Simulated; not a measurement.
Polarisability of the rutherfordium ion Rf2+, [Rn] 5f14 7s2, at imaginary frequency. All-electron calculation, scalar-relativistic Kohn-Sham, PBE, spin-polarised, spherical densities, finite nucleus; Fermi nuclear charge, rms radius 5.95 fm (estimated from 0.836 A^(1/3) + 0.57 fm). Program: a radial shooting solver on a logarithmic mesh with Libxc functionals. Response by self-consistent Sternheimer equations with the Hartree and adiabatic LDA kernel, the relativistic mass of each level held fixed and spin-orbit coupling left out.

w (hartree)  alpha1(iw) (bohr^3)  alpha2(iw) (bohr^5)
0.00266                    28.19                400.4
0.0143                     28.14                394.2
0.0360                     27.87                363.9
0.0697                     27.05                298.0
0.118                      25.18                220.9
0.186                      21.90                161.1
0.280                      17.47                119.8
0.413                      12.83                88.00
0.605                      8.934                60.88
0.892                      6.066                38.65
1.35                       4.004                22.38
2.12                       2.467                11.70
3.59                       1.319                5.243
6.94                      0.5334                1.777
17.5                      0.1222               0.3412

Static values: alpha1 = 28.19 bohr^3 (4.177 angstrom^3; uncoupled 48.40), alpha2 = 400.6 bohr^5, alpha3 = 2130 bohr^7. C6 = 244.5, C8 = 10420, triple-dipole C9 = 4669 atomic units. One-pole (London) frequency 4 C6 / (3 alpha1^2) = 0.410 hartree, against 0.746 for minus the highest occupied eigenvalue.

Timing: the calculation behind this took 2.5 s on one thread (processor not recorded).
